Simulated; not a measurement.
All-electron atom: the nobelium ion No2+ in [Rn] 5f14 (the NIST ground configuration). Calculated with a radial shooting solver on a logarithmic mesh with Libxc functionals: scalar-relativistic Kohn-Sham, Slater X-alpha with alpha = 0.812, spin-polarised, spherical densities, finite nucleus; Fermi nuclear charge, rms radius 5.9 fm (estimated from 0.836 A^(1/3) + 0.57 fm).

Unscreened Slater integrals over Kohn-Sham orbitals (eV). They are taken over the spin-up orbitals.

\begin{tabular}{lr}
integral & value \\ \hline
F0(5f,5f) & 24.291 \\
F2(5f,5f) & 11.946 \\
F4(5f,5f) & 7.7819 \\
F6(5f,5f) & 5.7104 \\
F0(5f,6p) & 18.361 \\
F2(5f,6p) & 7.7512 \\
G2(5f,6p) & 4.8255 \\
G4(5f,6p) & 3.5716 \\
F0(5f,6s) & 21.775 \\
G3(5f,6s) & 6.5189 \\
F0(5f,5d) & 28.152 \\
F2(5f,5d) & 13.522 \\
F4(5f,5d) & 8.7918 \\
G1(5f,5d) & 16.320 \\
G3(5f,5d) & 10.112 \\
G5(5f,5d) & 7.2306 \\
F0(6p,6p) & 15.979 \\
F2(6p,6p) & 8.7094 \\
F0(6p,6s) & 17.696 \\
G1(6p,6s) & 10.605 \\
F0(6p,5d) & 19.668 \\
F2(6p,5d) & 6.2431 \\
G1(6p,5d) & 1.7066 \\
G3(6p,5d) & 1.6414 \\
F0(6s,6s) & 20.417 \\
F0(6s,5d) & 24.104 \\
G2(6s,5d) & 4.1073 \\
F0(5d,5d) & 34.306 \\
F2(5d,5d) & 18.099 \\
F4(5d,5d) & 12.356 \\
\end{tabular}

Cost: the calculation behind this took 0.27 s of wall time on one thread (processor not recorded).
